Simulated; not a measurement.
The dysprosium ion Dy2+, 64 electrons, occupied as [Xe] 4f10.

Calculated with a radial shooting solver on a logarithmic mesh with Libxc functionals: scalar-relativistic Kohn-Sham, PBEsol, spin-polarised, spherical densities, point nucleus; open shells are filled with parallel spins first (spin-orbit coupling, left out, can overturn this in heavy ions).

Energy parts (eV):
| part | energy |
|---|---|
| total | -330691.65 |
| kinetic | 356780.99 |
| electron-nucleus | -808546.54 |
| Hartree | 128116.51 |
| exchange-correlation | -7042.62 |

Orbitals (lengths in bohr, moments of r in powers of bohr; r(90%) holds 90 % of the orbital's charge):
orbital  occ.  eigenvalue (eV)   <1/r>      <r^2>  r(90%)
1s up       1        -53654.79   74.56  0.0006096  0.0382
1s down     1        -53654.79   74.56  0.0006096  0.0382
2s up       1        -8946.443   17.32   0.009524   0.139
2s down     1        -8946.397   17.32   0.009523   0.139
2p up       3        -7940.166   16.09   0.007710   0.129
2p down     3        -7940.133   16.09   0.007709   0.129
3s up       1        -2002.422   6.372    0.06292   0.344
3s down     1        -2000.841   6.376    0.06287   0.344
3p up       3        -1693.571   5.973    0.06321   0.349
3p down     3        -1691.996   5.976    0.06313   0.349
3d up       5        -1296.220   5.666    0.05289   0.330
3d down     5        -1295.009   5.669    0.05281   0.330
4s up       1        -408.2477   2.689     0.3172   0.762
4s down     1        -404.8153   2.688     0.3173   0.762
4p up       3        -306.5770   2.465     0.3592   0.817
4p down     3        -303.1832   2.464     0.3594   0.818
4d up       5        -168.1949   2.173     0.4320   0.917
4d down     5        -164.8500   2.171     0.4331   0.919
5s up       1         -63.8241   1.024      1.887    1.87
5s down     1         -62.1088   1.012      1.922    1.89
5p up       3         -39.9674  0.8550      2.642    2.24
5p down     3         -38.7226  0.8420      2.713    2.27
4f up       7         -18.3260   1.571     0.9780    1.49
4f down     3         -15.4232   1.536      1.094    1.58
6s up       0         -14.4276  0.3755      12.70    4.84
6s down     0         -14.2094  0.3711      13.01    4.89
5d up       0         -13.6971  0.5290      6.908    3.77
5d down     0         -13.2414  0.5142      7.277    3.87
6p up       0         -10.0357  0.3020      19.55    6.01
6p down     0          -9.9022  0.2983      20.06    6.09

The highest occupied level is 4f down at -15.423 eV. Summed over all electrons, <r^2> = 38.22 bohr^2, which gives a Langevin (diamagnetic) susceptibility term of -30.3 x 10^-6 cm^3/mol. For comparison, the ionisation energy in NIST's Atomic Spectra Database is 22.89 eV (semi-empirical). In exact Kohn-Sham theory the highest level is minus the ionisation energy, but local and semilocal functionals leave it too shallow, through self-interaction and a potential that decays too fast; potentials with the right tail come closer.

Time and hardware: the calculation behind this took 0.36 s of wall time on one thread (processor not recorded).
